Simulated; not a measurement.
Two structures of C2H8OSi, singlet, reached by relaxing down either side of one saddle point (PBE0-D4/def2-TZVP). Energies are electronic, without zero-point energy. Program: an electronic-structure code. Basis: def2-TZVPP and def2-QZVPP. Cores are frozen in the correlated methods. Extrapolation: Hartree–Fock as exp(−7.88 √X), correlation as X^−2.97. First:

```csv
atom,x (Å),y (Å),z (Å)
Si1,1.4206,-0.6217,0.3483
C2,1.3489,1.2883,0.2887
H3,-0.1119,-1.7191,-1.2437
O4,-0.1995,-0.8493,-0.8404
C5,-1.5319,-0.6449,-0.3504
H6,0.5096,-0.7884,1.5701
H7,1.9889,1.6492,1.1038
H8,1.7701,1.6775,-0.6415
H9,0.3624,1.7354,0.4427
H10,-1.7694,-1.3748,0.4244
H11,-1.5477,0.3541,0.0765
H12,-2.2400,-0.7062,-1.1786
```

Second:

| atom | x (Å) | y (Å) | z (Å) |
| --- | --- | --- | --- |
| Si1 | 0.5459 | -0.1650 | 0.4011 |
| C2 | 1.6562 | 1.2844 | 0.0734 |
| H3 | 1.1996 | -1.4486 | 0.0073 |
| O4 | -0.8270 | 0.0536 | -0.4808 |
| C5 | -1.8886 | -0.8689 | -0.4651 |
| H6 | 0.2033 | -0.2684 | 1.8508 |
| H7 | 2.5865 | 1.1872 | 0.6390 |
| H8 | 1.9063 | 1.3481 | -0.9878 |
| H9 | 1.1720 | 2.2175 | 0.3692 |
| H10 | -1.5702 | -1.8562 | -0.8210 |
| H11 | -2.3092 | -0.9824 | 0.5413 |
| H12 | -2.6747 | -0.5013 | -1.1273 |

Problem. Which bonds change from the first to the second?

Solution. CH₄Si ([CH3][SiH]) + CH₄O ([CH3][OH]) → C₂H₈OSi (CO[SiH2]C); bonds formed: Si1–H3; dative contacts that become bonds: Si1–O4; bonds broken: H3–O4.

Problem. Give the saddle point's structure and its height above each. (Judge from chemistry; the value comes from the calculation.)

Solution. Computed: 0.849 eV above the first and 3.494 eV above the second (CCSD(T) at an estimated basis limit (MP2 extrapolated from triple and quadruple zeta, plus CCSD(T) − MP2 in triple zeta)).
```xyz
12
angstrom
Si 0.9620 -0.4189 0.3284
C 1.6268 1.3339 0.2315
H 0.3633 -1.2811 -0.9360
O -0.5059 -0.4002 -0.8594
C -1.7527 -0.8693 -0.3680
H 0.2420 -0.4808 1.6492
H 2.3919 1.4812 1.0002
H 2.0800 1.5399 -0.7393
H 0.8252 2.0567 0.4105
H -1.6402 -1.8362 0.1356
H -2.1473 -0.1469 0.3513
H -2.4451 -0.9783 -1.2041
```

The T1 diagnostic stays at or below 0.014. The restricted Hartree–Fock reference is unstable towards an unrestricted one at one or more of these structures.

Losses and insertions of silylenes and their heavier kin drive the gas-phase chemistry of silicon and germanium vapour deposition.

Labels in which every atom is bracketed show which atoms are joined, not bond orders.

For scale, one of the runs: CCSD(T)/def2-TZVPP, 247 basis functions (an equivalent command: `dft run in.yaml --threads 4`). Time: 96 s of wall clock on 4 CPU threads; the host was shared. Peak host memory: 5.1 GiB.
